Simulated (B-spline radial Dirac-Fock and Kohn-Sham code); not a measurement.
## How core holes in Np²⁺ decay

System: Np²⁺, [Rn] 5f5.

Input file task.json (cfg lists n, l and occupation; rrms is the nuclear radius in fm):

```json
{"items": [{
  "Z": 93,
  "q": 2,
  "cfg": [[1, 0, 2], [2, 0, 2], [2, 1, 6], [3, 0, 2], [3, 1, 6], [3, 2, 10], [4, 0, 2], [4, 1, 6], [4, 2, 10], [4, 3, 14], [5, 0, 2], [5, 1, 6], [5, 2, 10], [5, 3, 5], [6, 0, 2], [6, 1, 6]],
  "A": 237,
  "rrms": 5.7436,
  "do": ["binding", "quiet", "decay"],
  "holes": ["K", "L1", "L2", "L3", "M1", "M2", "M3", "M4", "M5", "N1", "N2", "N3", "N4", "N5", "N6", "N7"]
}]}
```

Launch: `python xray_run.py task.json out`

The computed values come from a radial finite-basis atomic code: independent-particle rates on relativistic LDA orbitals of the hole state (multipoles up to L = 3, Coulomb Auger matrix elements, transition energies from Dirac-Fock).

Partial widths are in eV. Coster-Kronig decay leaves a hole in the same principal shell; its rates are the weakest part of the model, often 1.5 to 2.5 times too large and more for N holes. Holes without an open Auger channel, or with an unreliable SCF state, are not listed.

```tsv
hole	radiative	Auger	Coster-Kronig	total	fluorescence yield	lifetime (fs)
1s	94.9	2.09	0	97.0	0.978	0.00679
2s	2.59	2.26	11.6	16.4	0.158	0.0401
2p1/2	4.47	3.12	1.17	8.76	0.510	0.0752
2p3/2	3.76	4.64	0	8.40	0.448	0.0784
3s	0.123	1.66	17.8	19.6	0.00628	0.0336
3p1/2	0.134	1.77	13.1	15.0	0.00892	0.0439
3p3/2	0.149	2.48	8.34	11.0	0.0136	0.0600
3d3/2	0.194	3.40	0.291	3.89	0.0500	0.169
3d5/2	0.180	3.64	0	3.82	0.0470	0.172
4s	0.00719	0.449	14.2	14.7	0.000490	0.0449
4p1/2	0.00898	0.487	12.3	12.8	0.000702	0.0515
4p3/2	0.00628	0.550	9.37	9.93	0.000633	0.0663
4d3/2	0.00436	0.667	5.62	6.29	0.000692	0.105
4d5/2	0.00337	0.762	5.20	5.97	0.000564	0.110
4f5/2	0.000132	0.323	0	0.323	0.000410	2.04
4f7/2	0.000119	0.366	0	0.366	0.000326	1.80
```
